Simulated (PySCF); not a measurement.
Si(F)(H)2(SMe) (CH5FSSi), SMILES [SiH2](F)SC. Atoms are numbered in the order given.

```xyz
9

Si     1.0909    -0.1660    -0.1259
F      1.0871     0.6108    -1.5598
S     -0.6536     0.2632     1.0111
C     -1.9122    -0.6196    -0.0043
H      1.1665    -1.6145    -0.4504
H      2.2435     0.3145     0.6739
H     -2.8732    -0.4991     0.5130
H     -1.9861    -0.1772    -1.0068
H     -1.6770    -1.6907    -0.0807
```
Charge 0, spin multiplicity 1.

The structure is a stationary point at B3LYP-D3(BJ)/def2-SVP. One conformer was computed; it need not be the lowest.

Level of theory: ωB97X/def2-TZVP (PySCF).

ESP charges are fitted to the potential on shells at 1.4 to 2.0 van der Waals radii. Atomic charges (e):

```csv
atom,ESP fit,Mulliken,meta-Löwdin,IAO
Si1,0.37,0.51,0.90,1.03
F2,-0.23,-0.33,-0.52,-0.55
S3,-0.18,-0.19,-0.18,-0.18
C4,-0.43,-0.35,-0.38,-0.49
H5,-0.04,-0.04,-0.12,-0.16
H6,-0.03,-0.03,-0.10,-0.14
H7,0.20,0.15,0.14,0.17
H8,0.18,0.15,0.13,0.16
H9,0.15,0.14,0.13,0.15
```

Task: Give the Mayer and Wiberg (Löwdin basis) orders of the bonds. (Estimate from the structure and the level; the computed values follow.)

Result: 
```tsv
bond	Mayer	Wiberg
Si1–F2	1.07	1.70
Si1–S3	1.21	1.60
S3–C4	1.01	1.42
Si1–H5	0.94	0.95
Si1–H6	0.95	0.96
C4–H7	0.96	0.94
C4–H8	0.96	0.94
C4–H9	0.96	0.94
```
